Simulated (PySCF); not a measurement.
Precursor series Zr OCH3-Br. Isolated molecules, 0 K electronic values unless said otherwise. One relaxed conformer stands for each flexible species; it need not be the lowest.

Method: B3LYP-D3(BJ)/def2-TZVP // r2SCAN-D4/def2-SVP in PySCF. B3LYP has the VWN-RPA correlation part, as in Gaussian. 

| species | LUMO (eV) | HOMO (eV) | mean distance from the central atom to its bonded neighbours (Å) | coordination number |
|---|---|---|---|---|
| 0 of 4 OCH3 replaced by Br ([Zr(OCH3)4]) | [?] | [?] | 1.939 | [?] |
| 1 of 4 OCH3 replaced by Br ([Zr(OCH3)3(Br)]) | -0.48 | -7.52 | 2.078 | 4 |
| 2 of 4 OCH3 replaced by Br ([Zr(OCH3)2(Br)2]) | [?] | -7.87 | 2.214 | [?] |
| 3 of 4 OCH3 replaced by Br | -2.33 | -8.22 | 2.347 | 4 |
| 4 of 4 OCH3 replaced by Br | -3.08 | -8.63 | 2.477 | 4 |

Problem. Complete the blanks.

Solution. 
- 0 of 4 OCH3 replaced by Br ([Zr(OCH3)4]), LUMO (eV): -0.11
- 0 of 4 OCH3 replaced by Br ([Zr(OCH3)4]), HOMO (eV): -7.28
- 0 of 4 OCH3 replaced by Br ([Zr(OCH3)4]), coordination number: 4
- 2 of 4 OCH3 replaced by Br ([Zr(OCH3)2(Br)2]), LUMO (eV): -1.61
- 2 of 4 OCH3 replaced by Br ([Zr(OCH3)2(Br)2]), coordination number: 4
